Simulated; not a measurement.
A barrier at the coupled-cluster level

Start structure (CH7AlO2, closed shell), relaxed at PBE0-D4/def2-TZVP:

```csv
atom,x (Å),y (Å),z (Å)
Al1,-0.2676,0.1173,-0.5081
C2,1.5603,0.3084,0.1108
O3,-0.9155,-1.3243,-1.1411
O4,-1.2672,1.4877,-0.5519
H5,-1.1643,-0.1246,1.8740
H6,-1.1902,-0.8441,1.6616
H7,1.6672,1.1866,0.7525
H8,2.2509,0.4350,-0.7287
H9,1.8966,-0.5664,0.6742
H10,-0.4133,-2.1299,-1.2437
H11,-2.1569,1.4546,-0.8996
```

The step: CH₅AlO₂ ([CH3][Al]([OH])[OH]) + H₂ → AlH₃O₂ ([OH][AlH][OH]) + CH₄; bonds formed: Al1–H6, C2–H5; bonds broken: Al1–C2, H5–H6. Computed with an electronic-structure code (basis: def2-TZVPP and def2-QZVPP); correlated methods freeze the cores. Extrapolation: Hartree–Fock as exp(−7.88 √X), correlation as X^−2.97. Energies below are by CCSD(T) at an estimated basis limit (MP2 extrapolated from triple and quadruple zeta, plus CCSD(T) − MP2 in triple zeta).

Question: What are the electronic barrier and the energy of the step, from the start structure to the end structure? (An estimate is asked for; the value comes from the calculation.)

Answer: By the calculation: Barrier 1.608 eV; step energy -0.258 eV (downhill); reverse barrier, their difference, 1.866 eV. Barrier and step energy count from the start structure, the reverse barrier from the end structure.

The saddle point: One imaginary mode of 1387i cm⁻¹.
```json
{"pair": "Al1–H6", "start (Å)": "2.55", "saddle (Å)": "1.76", "end (Å)": "1.57"}
{"pair": "C2–H5", "start (Å)": "3.27", "saddle (Å)": "1.49", "end (Å)": "1.09"}
{"pair": "Al1–C2", "start (Å)": "1.94", "saddle (Å)": "2.09", "end (Å)": "3.07"}
{"pair": "H5–H6", "start (Å)": "0.75", "saddle (Å)": "1.07", "end (Å)": "3.06"}
```

Zero-point energy (harmonic, PBE0-D4): ZPE is 2.055 eV at the start and 2.089 eV at the saddle, so the barrier goes from 1.608 to 1.642 eV.

No T1 diagnostic of these runs exceeds 0.012.

Labels in which every atom is bracketed show which atoms are joined, not bond orders.

For scale, one of the runs: CCSD(T)/def2-TZVPP, 233 basis functions (an equivalent command: `dft run in.yaml --threads 4`). Time: 79 s of wall clock on 4 CPU threads; the host was shared. Peak host memory: 4.2 GiB.
